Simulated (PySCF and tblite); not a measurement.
C₇H₈FN, numbered as in [NH2:1][CH2:2][c:3]1[cH:4][cH:5][cH:6][c:7]([F:8])[cH:9]1.

Level: PBE0-D3(BJ)/pcSseg-1//GFN2-xTB, thermal terms from GFN2-xTB, symmetry numbers and mirror pairs counted. Conformers within 3 kcal/mol (GFN2-xTB free energy) were kept, 10 at most. GIAO shieldings: PBE0/pcSseg-1. Shifts are against TMS (¹H), TMS (¹³C), CFCl3 (¹⁹F), NH3 (¹⁵N) at the same level. Codes: tblite and PySCF.

**Question.** List the conformer-averaged shifts at 298.15 K.

**Answer.** ¹H: 7.70 (H9, 1H), 7.60 (H5, 1H), 7.57 (H4, 1H), 7.21 (H6, 1H), 4.20 (H2, 2H) ppm. ¹³C: 173.5 (C7), 152.2 (C3), 135.4 (C5), 127.5 (C4), 119.7 (C9), 119.5 (C6), 51.6 (C2) ppm. ¹⁹F: -116.0 (F8) ppm. ¹⁵N: 42.5 (N1) ppm.

**Question.** How do the conformers differ?

**Answer.** Torsions listed: H1–N1–C2–C3, N1–C2–C3–C4. Of a mirror pair one member is shown.
```tsv
conformer	shape	weight %
1	-178°, -150°	48.2
2	-63°, -33°	34.8
3	59°, -88°	17.0
```

```
signal       1       2       3  average
    H2    4.30    4.26    3.82     4.20
    H4    7.15    8.34    7.20     7.57
    H5    7.53    7.68    7.63     7.60
    H6    7.21    7.22    7.22     7.21
    H9    8.30    7.12    7.16     7.70
    C2    50.8    51.3    54.1     51.6
    C3   151.6   151.2   156.2    152.2
    C4   127.1   127.9   127.4    127.5
    C5   134.7   135.8   136.7    135.4
    C6   119.7   119.5   119.1    119.5
    C7   174.0   172.6   173.7    173.5
    C9   119.9   119.6   119.5    119.7
    F8  -115.6  -117.6  -113.9   -116.0
    N1    38.3    39.1    61.5     42.5
```

**Question.** Which signal moves most, for its nucleus, between 200 and 400 K through the change of populations alone?

**Answer.** H9: 7.77 ppm at 200 K, 7.73 ppm at 250 K, 7.70 ppm at 298.15 K, 7.67 ppm at 350 K, 7.65 ppm at 400 K.

H on N, O and S are left out: they exchange, and hydrogen bonds move them by several ppm. Unscaled ¹⁹F and ¹⁵N shifts at such levels can be off by tens of ppm; differences between conformers or isomers are more reliable. Shifts are unscaled: against experiment ¹³C can be off by 15 ppm or more and ¹H by 0.8 ppm.


¹⁵N shifts are against a computed isolated NH3 molecule, about 20 ppm from the liquid.

Time and hardware: the run behind this (17 atoms in its input) took 65 s (wall time) on one thread of Intel Xeon 6975P-C. The host was shared with other jobs.
